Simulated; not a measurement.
Calculated with an electronic-structure code (gas phase, PBE0-D4/def2-TZVP geometries, no zero-point term in ΔE). CCSD(T)/CBS adds triple-zeta CCSD(T) − MP2 to the extrapolated MP2 energy (def2 sets, frozen cores). DFT in def2-TZVPP. B3LYP here is the variant with VWN-RPA as its local correlation; programs differ in this. Scalar relativity is left out up to krypton. Each species was taken in one conformer, which may not be the lowest.

Consider the redistribution: `[F][Zn][BH][SiH3]` + `BSC=O` → `[BH2][Zn][F]` + `O=CSB[SiH3]`.

`[F][Zn][BH][SiH3]`:

Cartesian coordinates in Å:
```
F 1.799 0.399 -3.410
Zn 1.366 0.170 -1.719
B 0.844 -0.098 0.225
Si -1.057 -0.135 0.849
H 1.718 -0.152 1.041
H -1.286 -0.811 2.155
H -1.377 1.319 1.012
H -2.007 -0.692 -0.153
```

`BSC=O`:

```xyz
7

B     1.215   -0.058   -0.607
S    -0.012    1.157   -0.236
C    -1.242    0.138    0.604
O    -2.260    0.573    1.032
H     2.192    0.304   -1.181
H     1.039   -1.192   -0.280
H    -0.932   -0.922    0.668
```

`[BH2][Zn][F]`:

Cartesian coordinates in Å:
```
B 0.226 0.868 -0.182
Zn -0.276 -1.060 0.223
F -0.711 -2.729 0.573
H 1.361 1.241 -0.136
H -0.600 1.680 -0.477
```

`O=CSB[SiH3]`:

Cartesian coordinates in Å:
```
O -0.220 2.995 1.386
C -0.183 1.925 0.871
S -1.537 1.294 -0.136
B -0.991 -0.303 -0.657
Si 0.702 -1.335 -0.310
H 0.663 1.221 0.951
H -1.805 -0.846 -1.344
H 1.319 -1.637 -1.632
H 0.316 -2.623 0.329
H 1.736 -0.690 0.543
```

| level | ΔE (kcal/mol) |
| --- | --- |
| PBE0-D4 | 2.3 |
| B3LYP | 2.9 |

(1) What does CCSD(T)/CBS give? (Best estimate.)

Largest T1 diagnostic among the species: 0.018.

Results:

(1) The calculation gave: +2.3 kcal/mol. The listed levels differ from it by 0.0, 0.6 kcal/mol.

In def2-TZVPP, CCSD(T) changes the Hartree–Fock value by −0.8 kcal/mol (the triples alone add −0.2 kcal/mol) and MP2 changes it by −1.0 kcal/mol. The D4 term adds −0.8 kcal/mol with B3LYP and −0.5 kcal/mol with PBE0; it sums over pairs of atoms, weighted by their polarisabilities, and B3LYP, whose exchange is more repulsive, gets the larger term.

CCSD(T)/CBS has its own doubt, a few kJ/mol, so smaller differences from it don't rank the levels.

Wall-clock times of runs on species here (5 to 10 atoms): PBE0-D4/def2-TZVPP single point (4 runs), 1.4 to 4.1 s each; PBE0-D4/def2-TZVP relaxation (4 runs), 10 to 39 s each; CCSD(T)/def2-TZVPP single point (2 runs), 36 to 41 s each; PBE0-D4/def2-TZVP vibrational analysis (3 runs), 37 s to 2.4 min each. They ran on 2 to 4 threads of various AMD EPYC and Arm Neoverse processors. The hosts were shared, so the times are rough. The program was a development build.
